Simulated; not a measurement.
The scandium ion Sc+, configuration [Ar] 3d1 4s0.75 4f0.25 (fractional occupations, a model configuration). Calculated with a radial shooting solver on a logarithmic mesh with Libxc functionals: non-relativistic Kohn-Sham, PBE, spin-unpolarised, spherical densities, point nucleus.

Radial electron density D(r) = 4 pi r^2 rho(r):

r (bohr)  D(r) (e/bohr)
0.002383         0.3994
0.002774         0.5325
0.003229         0.7080
0.003759         0.9383
0.004377          1.239
0.005095          1.629
0.005979          2.162
0.00696           2.812
0.008103          3.632
0.009433          4.656
0.01098           5.913
0.01278           7.430
0.01488           9.223
0.01733           11.29
0.02017           13.58
0.02348           16.04
0.02756           18.66
0.03208           20.98
0.03735           22.92
0.04348           24.23
0.05062           24.73
0.05892           24.30
0.0686            23.05
0.07986           21.28
0.09297           19.52
0.1082            18.40
0.126             18.44
0.1479            19.94
0.1721            22.35
0.2004            24.83
0.2333            26.20
0.2716            25.49
0.3162            22.44
0.3681            17.69
0.4285            12.64
0.4988            8.796
0.5807            7.034
0.6815            7.253
0.7933            8.329
0.9236            8.978
1.075             8.476
1.252             6.895
1.457             4.848
1.696             2.994
1.975             1.697
2.299            0.9632
2.676            0.6043
3.116            0.4204
3.656            0.2847
4.257            0.1755
4.955           0.09338
5.769           0.04519
6.716           0.02524
7.819           0.02192
9.102           0.02546
10.6            0.02814
12.34           0.02496
14.36           0.01652
16.85          0.007954
19.62          0.002841
22.84         0.0006858
26.59         0.0001068

D(r) has 4 maxima, at r = 0.0510, 0.241, 0.938, 10.8 bohr, and minima at 0.116, 0.614, 7.57 bohr, inside which lie 2.15, 10.40, 19.78 electrons.

Cost: the run behind this took 0.09 s of wall time on one thread of Arm Neoverse V2. The host was shared with other jobs.
